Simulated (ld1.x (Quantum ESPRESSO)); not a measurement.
## Wu–Cohen ultrasoft dataset for Au, scalar-relativistic all-electron reference.

- Element: gold
- Generator: ld1.x (Quantum ESPRESSO) 7.5
- Type: ultrasoft
- Functional: Wu–Cohen
- Relativity: scalar-relativistic
- Frozen core: [Xe] 4f14
- Valence charge: 11
- Reference configuration: 5d10 6s1 6p0
- Partial waves: 6s (bound): rcut 1.75, rcutus 2.30 bohr; 6s channel at -0.05 Ry: rcut 1.75, rcutus 2.30 bohr; 6p (bound, empty): rcut 2.95, rcutus 3.15 bohr; 6p channel at 2.7 Ry: rcut 2.95, rcutus 3.15 bohr; 5d (bound): rcut 2.10, rcutus 2.35 bohr; 5d channel at 2.95 Ry: rcut 2.10, rcutus 2.35 bohr
- Local potential: all-electron potential smoothed inside 1.75 bohr (lloc = -1)
- Core correction: none
- Augmentation charge: PSQ, radius 1.70 bohr

**Question.** Does the generator finish with these settings?

**Answer.** No. ld1.x (Quantum ESPRESSO) 7.5 stopped with "chargeps: negative rho": the spherical valence density built from the smooth waves and the augmentation charge turned negative at some radius.

Timing: the calculation behind this lasted 0.96 s of wall time on one thread (processor not recorded).
